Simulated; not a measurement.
`BC(F)(F)F` + `O=CCCl` → `BC(=O)CCl` + `FC(F)F`  (formal exchange of groups at a B–C bond)

Computed with an electronic-structure code on PBE0-D4/def2-TZVP structures; ΔE is electronic, products minus reactants. CCSD(T)/CBS adds triple-zeta CCSD(T) − MP2 to the extrapolated MP2 energy (def2 sets, frozen cores). This one scheme is used for every species. Functionals use def2-TZVPP. Each species was taken in one conformer, which may not be the lowest. Close contacts that the SMILES don't draw, and that count in the energies: Cl···B 2.37 Å in `BC(=O)CCl`.

CCSD(T)/CBS gives -6.2 kcal/mol.

Task: Another level gave -6.2 kcal/mol. Which?
A. BHLYP-D4/def2-TZVPP
B. PBE-QIDH/def2-TZVPP
C. PBE-D4/def2-TZVPP
D. LC-ωPBE/def2-TZVPP

Result: D. LC-ωPBE -6.2, PBE-QIDH -7.9, BHLYP-D4 -5.3, PBE-D4 -9.6 kcal/mol.

Largest T1 diagnostic among the species: 0.015.

From BLYP to BHLYP (50 % exact exchange), in def2-TZVPP and without D4, ΔE moves by +1.2 kcal/mol. Leaving LDA and LC-ωPBE aside and taking each functional with its dispersion term where it has one, the values spread over 4.4 kcal/mol, from PBE-D4 to BHLYP-D4. LDA lies −3.4 kcal/mol from PBE without D4. The D4 term adds −1.1 kcal/mol with B3LYP and −0.6 kcal/mol with PBE0; it sums over pairs of atoms, weighted by their polarisabilities, and B3LYP, whose exchange is more repulsive, gets the larger term.

B3LYP here is the variant with VWN-RPA as its local correlation; programs differ in this.

CCSD(T)/CBS has its own doubt, a few kJ/mol and more with outer-core shells, so smaller differences from it don't rank the levels.

Wall-clock times of runs on species here (5 to 9 atoms): LC-wPBE/def2-TZVPP single point (3 runs), 0.7 to 3 s each; BHLYP-D4/def2-TZVPP single point (4 runs), 0.65 to 3.4 s each; PBE0-D4/def2-TZVP relaxation (4 runs), 3.8 to 34 s each; PBE0-D4/def2-TZVP vibrational analysis (4 runs), 11 s to 2.4 min each. They ran on 2 to 4 threads of Arm Neoverse V2 (where recorded). Some hosts were shared with other jobs. The program was a development build.
